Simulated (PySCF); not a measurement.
PySCF input file for C2H8SSi, SMILES C[SiH](S)C, ωB97X/def2-TZVP. Coordinates come from a B3LYP-D3(BJ)/def2-SVP optimisation. The values are those of a single conformer.

```python
import numpy as np
from pyscf import gto, scf, dft, lo
from pyscf.data import radii
from pyscf.prop.polarizability import rks as pol

mol = gto.M(
    atom='''
    Si   -0.39602171    0.41247757    0.00000000
    C    -1.23107395   -0.25647014   -1.54786242
    C    -1.23107396   -0.25647014    1.54786242
    S     1.72587271   -0.05110078    0.00000000
    H    -0.41432575    1.90339562    0.00000000
    H    -1.17797497   -1.35726544   -1.57442999
    H    -0.74217891    0.13035535   -2.45508423
    H    -2.29521597    0.03234607   -1.57417352
    H    -0.74217892    0.13035534    2.45508423
    H    -1.17797497   -1.35726544    1.57442997
    H    -2.29521598    0.03234607    1.57417351
    H     1.54829347   -1.39369943    0.00000000
    ''',
    basis='def2-TZVP',
    charge=0,
    spin=0,
    symmetry=True,
    max_memory=1600,
    verbose=4,
)
mf = dft.RKS(mol, xc='wb97x').density_fit(auxbasis='def2-universal-jkfit')
mf.grids.level = 3
mf.conv_tol = 1e-10
mf.max_cycle = 100
mf.kernel()
mf.analyze()

# [left out here: the lines that compute and print the populations, bond orders and multipoles]
```

Output:

```
PySCF version 2.14.0

[INPUT] verbose = 4
[INPUT] num. atoms = 12
[INPUT] num. electrons = 50
[INPUT] charge = 0
[INPUT] spin (= nelec alpha-beta = 2S) = 0
[INPUT] symmetry True subgroup None
[INPUT] Mole.unit = angstrom
[INPUT] Symbol           X                Y                Z      unit          X                Y                Z       unit  Magmom
[INPUT]  1 Si    -0.396021710000   0.412477570000   0.000000000000 AA   -0.748372571282   0.779469639826   0.000000000000 Bohr   0.0
[INPUT]  2 C     -1.231073950000  -0.256470140000  -1.547862420000 AA   -2.326392604587  -0.484658323729  -2.925036052306 Bohr   0.0
[INPUT]  3 C     -1.231073960000  -0.256470140000   1.547862420000 AA   -2.326392623484  -0.484658323729   2.925036052306 Bohr   0.0
[INPUT]  4 S      1.725872710000  -0.051100780000   0.000000000000 AA    3.261426747761  -0.096566478952   0.000000000000 Bohr   0.0
[INPUT]  5 H     -0.414325750000   1.903395620000   0.000000000000 AA   -0.782962193855   3.596896428497   0.000000000000 Bohr   0.0
[INPUT]  6 H     -1.177974970000  -1.357265440000  -1.574429990000 AA   -2.226050074893  -2.564859959937  -2.975241483402 Bohr   0.0
[INPUT]  7 H     -0.742178910000   0.130355350000  -2.455084230000 AA   -1.402514875328   0.246335910372  -4.639436807439 Bohr   0.0
[INPUT]  8 H     -2.295215970000   0.032346070000  -1.574173520000 AA   -4.337329580028   0.061125213506  -2.974756825343 Bohr   0.0
[INPUT]  9 H     -0.742178920000   0.130355340000   2.455084230000 AA   -1.402514894225   0.246335891475   4.639436807439 Bohr   0.0
[INPUT] 10 H     -1.177974970000  -1.357265440000   1.574429970000 AA   -2.226050074893  -2.564859959937   2.975241445607 Bohr   0.0
[INPUT] 11 H     -2.295215980000   0.032346070000   1.574173510000 AA   -4.337329598925   0.061125213506   2.974756806445 Bohr   0.0
[INPUT] 12 H      1.548293470000  -1.393699430000   0.000000000000 AA    2.925850618752  -2.633710222662   0.000000000000 Bohr   0.0

nuclear repulsion = 218.491459296201
[...]
MO #134 (A" #54), energy= 2.47163929030516 occ= 0
MO #135 (A' #81), energy= 2.47215102854526 occ= 0
MO #136 (A' #82), energy= 2.51444070766201 occ= 0
MO #137 (A' #83), energy= 2.59563079758874 occ= 0
MO #138 (A" #55), energy= 2.59923067915651 occ= 0
MO #139 (A' #84), energy= 2.64290258112362 occ= 0
MO #140 (A" #56), energy= 2.65082533024926 occ= 0
MO #141 (A" #57), energy= 2.67812163456126 occ= 0
MO #142 (A' #85), energy= 2.68556267623341 occ= 0
MO #143 (A' #86), energy= 2.73317019300008 occ= 0
MO #144 (A" #58), energy= 2.7436740590693 occ= 0
MO #145 (A' #87), energy= 2.7690387275178 occ= 0
MO #146 (A" #59), energy= 2.80824139510342 occ= 0
MO #147 (A' #88), energy= 2.93720333424478 occ= 0
MO #148 (A" #60), energy= 2.94855989836504 occ= 0
MO #149 (A' #89), energy= 2.9801105552387 occ= 0
MO #150 (A' #90), energy= 3.03924658838415 occ= 0
MO #151 (A" #61), energy= 3.20052257419904 occ= 0
MO #152 (A" #62), energy= 3.20931380772562 occ= 0
MO #153 (A' #91), energy= 3.26816500227264 occ= 0
MO #154 (A' #92), energy= 3.30969588548195 occ= 0
MO #155 (A' #93), energy= 3.33348086983429 occ= 0
MO #156 (A" #63), energy= 3.34811278684457 occ= 0
MO #157 (A" #64), energy= 3.36830619481859 occ= 0
MO #158 (A' #94), energy= 3.42156774697493 occ= 0
MO #159 (A" #65), energy= 3.42909156454928 occ= 0
MO #160 (A" #66), energy= 3.4352480545146 occ= 0
MO #161 (A' #95), energy= 3.47466877171219 occ= 0
MO #162 (A' #96), energy= 3.52323683371613 occ= 0
MO #163 (A' #97), energy= 3.62391872960339 occ= 0
MO #164 (A" #67), energy= 3.66974861564425 occ= 0
MO #165 (A' #98), energy= 3.67536753101767 occ= 0
MO #166 (A" #68), energy= 3.68702998890377 occ= 0
MO #167 (A' #99), energy= 3.70009222694238 occ= 0
MO #168 (A" #69), energy= 3.73903080582416 occ= 0
MO #169 (A" #70), energy= 4.32532947900164 occ= 0
MO #170 (A" #71), energy= 4.3282758776184 occ= 0
MO #171 (A' #100), energy= 4.33686924037614 occ= 0
MO #172 (A' #101), energy= 4.35117025822987 occ= 0
MO #173 (A' #102), energy= 4.46335607898775 occ= 0
MO #174 (A" #72), energy= 4.47348832560113 occ= 0
MO #175 (A' #103), energy= 6.33717756507502 occ= 0
MO #176 (A' #104), energy= 6.50925673911482 occ= 0
MO #177 (A" #73), energy= 6.63795363430682 occ= 0
MO #178 (A" #74), energy= 9.00229172732222 occ= 0
MO #179 (A' #105), energy= 9.07056696720731 occ= 0
MO #180 (A' #106), energy= 9.2802295455569 occ= 0
MO #181 (A' #107), energy= 11.5412962071642 occ= 0
MO #182 (A' #108), energy= 18.839322134504 occ= 0
MO #183 (A" #75), energy= 22.2332501608579 occ= 0
MO #184 (A' #109), energy= 22.2540369495798 occ= 0
 ** Mulliken pop on meta-lowdin orthogonal AOs  **
 ** Mulliken pop  **
pop of  0 Si 1s           1.99999
pop of  0 Si 2s           1.99970
pop of  0 Si 3s           1.00665
pop of  0 Si 4s           0.00281
pop of  0 Si 5s           0.00022
pop of  0 Si 2px          1.99985
pop of  0 Si 2py          1.99986
pop of  0 Si 2pz          1.99987
pop of  0 Si 3px          0.62574
pop of  0 Si 3py          0.79736
pop of  0 Si 3pz          0.70183
pop of  0 Si 4px          0.00956
pop of  0 Si 4py          0.00655
pop of  0 Si 4pz          0.00697
pop of  0 Si 5px          0.00050
pop of  0 Si 5py          0.00067
pop of  0 Si 5pz          0.00127
pop of  0 Si 6px          0.00004
pop of  0 Si 6py          0.00006
pop of  0 Si 6pz          0.00011
pop of  0 Si 3dxy         0.00393
pop of  0 Si 3dyz         0.00498
pop of  0 Si 3dz^2        0.00815
pop of  0 Si 3dxz         0.01003
pop of  0 Si 3dx2-y2      0.01177
pop of  0 Si 4dxy         0.00052
pop of  0 Si 4dyz         0.00094
pop of  0 Si 4dz^2        0.00239
pop of  0 Si 4dxz         0.00204
pop of  0 Si 4dx2-y2      0.00357
pop of  0 Si 4f-3         0.00079
pop of  0 Si 4f-2         0.00014
pop of  0 Si 4f-1         0.00053
pop of  0 Si 4f+0         0.00023
pop of  0 Si 4f+1         0.00115
pop of  0 Si 4f+2         0.00054
pop of  0 Si 4f+3         0.00060
pop of  1 C 1s            1.99991
pop of  1 C 2s            1.07301
pop of  1 C 3s            0.00140
pop of  1 C 4s            0.00259
pop of  1 C 5s            0.00020
pop of  1 C 2px           1.15177
pop of  1 C 2py           1.14663
pop of  1 C 2pz           1.20618
pop of  1 C 3px           0.00164
pop of  1 C 3py           0.00170
pop of  1 C 3pz           0.00154
pop of  1 C 4px           0.00039
pop of  1 C 4py           0.00030
pop of  1 C 4pz           0.00051
pop of  1 C 3dxy          0.00071
pop of  1 C 3dyz          0.00087
pop of  1 C 3dz^2         0.00089
pop of  1 C 3dxz          0.00114
pop of  1 C 3dx2-y2       0.00114
pop of  1 C 4dxy          0.00008
pop of  1 C 4dyz          0.00028
pop of  1 C 4dz^2         0.00040
pop of  1 C 4dxz          0.00026
pop of  1 C 4dx2-y2       0.00035
pop of  1 C 4f-3          0.00062
pop of  1 C 4f-2          0.00004
pop of  1 C 4f-1          0.00051
pop of  1 C 4f+0          0.00002
pop of  1 C 4f+1          0.00078
pop of  1 C 4f+2          0.00002
pop of  1 C 4f+3          0.00016
pop of  2 C 1s            1.99991
pop of  2 C 2s            1.07301
pop of  2 C 3s            0.00140
pop of  2 C 4s            0.00259
pop of  2 C 5s            0.00020
pop of  2 C 2px           1.15177
pop of  2 C 2py           1.14663
pop of  2 C 2pz           1.20618
pop of  2 C 3px           0.00164
pop of  2 C 3py           0.00170
pop of  2 C 3pz           0.00154
pop of  2 C 4px           0.00039
pop of  2 C 4py           0.00030
pop of  2 C 4pz           0.00051
pop of  2 C 3dxy          0.00071
pop of  2 C 3dyz          0.00087
pop of  2 C 3dz^2         0.00089
pop of  2 C 3dxz          0.00114
pop of  2 C 3dx2-y2       0.00114
pop of  2 C 4dxy          0.00008
pop of  2 C 4dyz          0.00028
pop of  2 C 4dz^2         0.00040
pop of  2 C 4dxz          0.00026
pop of  2 C 4dx2-y2       0.00035
pop of  2 C 4f-3          0.00062
pop of  2 C 4f-2          0.00004
pop of  2 C 4f-1          0.00051
pop of  2 C 4f+0          0.00002
pop of  2 C 4f+1          0.00078
pop of  2 C 4f+2          0.00002
pop of  2 C 4f+3          0.00016
pop of  3 S 1s            1.99999
pop of  3 S 2s            1.99972
pop of  3 S 3s            1.70563
pop of  3 S 4s            0.00200
pop of  3 S 5s            0.00018
pop of  3 S 2px           1.99989
pop of  3 S 2py           1.99986
pop of  3 S 2pz           1.99993
pop of  3 S 3px           1.49169
pop of  3 S 3py           1.16373
pop of  3 S 3pz           1.92145
pop of  3 S 4px           0.00246
pop of  3 S 4py           0.00869
pop of  3 S 4pz           0.00274
pop of  3 S 5px           0.00041
pop of  3 S 5py           0.00027
pop of  3 S 5pz           0.00021
pop of  3 S 6px           0.00018
pop of  3 S 6py           0.00022
pop of  3 S 6pz           0.00020
pop of  3 S 3dxy          0.00390
pop of  3 S 3dyz          0.00062
pop of  3 S 3dz^2         0.00773
pop of  3 S 3dxz          0.00365
pop of  3 S 3dx2-y2       0.01441
pop of  3 S 4dxy          0.00017
pop of  3 S 4dyz          0.00006
pop of  3 S 4dz^2         0.00022
pop of  3 S 4dxz          0.00032
pop of  3 S 4dx2-y2       0.00078
pop of  3 S 4f-3          0.00041
pop of  3 S 4f-2          0.00004
pop of  3 S 4f-1          0.00035
pop of  3 S 4f+0          0.00050
pop of  3 S 4f+1          0.00063
pop of  3 S 4f+2          0.00001
pop of  3 S 4f+3          0.00005
pop of  4 H 1s            1.10790
pop of  4 H 2s            0.00263
pop of  4 H 3s            0.00054
pop of  4 H 2px           0.00005
pop of  4 H 2py           0.00409
pop of  4 H 2pz           0.00007
pop of  5 H 1s            0.87167
pop of  5 H 2s            0.00348
pop of  5 H 3s            0.00204
pop of  5 H 2px           0.00003
pop of  5 H 2py           0.00073
pop of  5 H 2pz           0.00008
pop of  6 H 1s            0.86154
pop of  6 H 2s            0.00387
pop of  6 H 3s            0.00215
pop of  6 H 2px           0.00016
pop of  6 H 2py           0.00010
pop of  6 H 2pz           0.00055
pop of  7 H 1s            0.86836
pop of  7 H 2s            0.00339
pop of  7 H 3s            0.00201
pop of  7 H 2px           0.00071
pop of  7 H 2py           0.00007
pop of  7 H 2pz           0.00008
pop of  8 H 1s            0.86154
pop of  8 H 2s            0.00387
pop of  8 H 3s            0.00215
pop of  8 H 2px           0.00016
pop of  8 H 2py           0.00010
pop of  8 H 2pz           0.00055
pop of  9 H 1s            0.87167
pop of  9 H 2s            0.00348
pop of  9 H 3s            0.00204
pop of  9 H 2px           0.00003
pop of  9 H 2py           0.00073
pop of  9 H 2pz           0.00008
pop of  10 H 1s           0.86836
pop of  10 H 2s           0.00339
pop of  10 H 3s           0.00201
pop of  10 H 2px          0.00071
pop of  10 H 2py          0.00007
pop of  10 H 2pz          0.00008
pop of  11 H 1s           0.89211
pop of  11 H 2s           0.00658
pop of  11 H 3s           0.00115
pop of  11 H 2px          0.00049
pop of  11 H 2py          0.00422
pop of  11 H 2pz          0.00090
 [note: PySCF takes these on meta-Lowdin orbitals]
 ** Mulliken atomic charges  **
charge of    0Si =      0.78810
charge of    1C =     -0.59604
charge of    2C =     -0.59604
charge of    3S =     -0.33330
charge of    4H =     -0.11527
charge of    5H =      0.12198
charge of    6H =      0.13163
charge of    7H =      0.12539
charge of    8H =      0.13163
charge of    9H =      0.12198
charge of   10H =      0.12539
charge of   11H =      0.09455
Dipole moment(X, Y, Z, Debye): -1.81632, -0.99959, -0.00000
Mulliken charges [ 0.3752 -0.4736 -0.4736 -0.3311 -0.0359  0.1251  0.1424  0.1291  0.1424
  0.1251  0.1291  0.1457] spin [0. 0. 0. 0. 0. 0. 0. 0. 0. 0. 0. 0.]
lowdin charges [ 0.0209 -0.4593 -0.4593  0.1073 -0.0299  0.1274  0.1309  0.1289  0.1309
  0.1274  0.1289  0.0458] spin [0. 0. 0. 0. 0. 0. 0. 0. 0. 0. 0. 0.]
meta_lowdin charges [ 0.7881 -0.596  -0.596  -0.3333 -0.1153  0.122   0.1316  0.1254  0.1316
  0.122   0.1254  0.0946] spin [0. 0. 0. 0. 0. 0. 0. 0. 0. 0. 0. 0.]
IAO charges [ 0.9299 -0.7291 -0.7291 -0.3403 -0.1436  0.1497  0.1602  0.153   0.1602
  0.1497  0.153   0.0865] spin [0. 0. 0. 0. 0. 0. 0. 0. 0. 0. 0. 0.]
bond order Si1-C2: Mayer 0.974, Wiberg (Lowdin) 1.209
bond order Si1-C3: Mayer 0.974, Wiberg (Lowdin) 1.209
bond order Si1-S4: Mayer 1.128, Wiberg (Lowdin) 1.537
bond order Si1-H5: Mayer 0.977, Wiberg (Lowdin) 0.904
bond order C2-H6: Mayer 0.950, Wiberg (Lowdin) 0.904
bond order C2-H7: Mayer 0.957, Wiberg (Lowdin) 0.905
bond order C2-H8: Mayer 0.950, Wiberg (Lowdin) 0.902
bond order C3-H9: Mayer 0.957, Wiberg (Lowdin) 0.905
bond order C3-H10: Mayer 0.950, Wiberg (Lowdin) 0.904
bond order C3-H11: Mayer 0.950, Wiberg (Lowdin) 0.902
bond order S4-H12: Mayer 0.948, Wiberg (Lowdin) 1.019
dipole / D [-1.8163 -0.9996 -0.    ] traceless quadrupole (Buckingham) / D A [[-2.5951 -2.0594  0.    ]
 [-2.0594  3.0706  0.    ]
 [ 0.      0.     -0.4754]]
ESP charges [ 0.7909 -0.8558 -0.8558 -0.4136 -0.1158  0.2152  0.1909  0.2243  0.1909
  0.2152  0.2243  0.1892]
Isotropic polarizability 69.1634053213
Polarizability anisotropy 13.4935310056
 [note: both in bohr^3; PySCF takes this anisotropy from the diagonal elements only, leaving out xy = -1.23, so the full anisotropy is slightly larger]
```

The calculation finished and met its thresholds.

Cost: roughly 70 core-seconds.
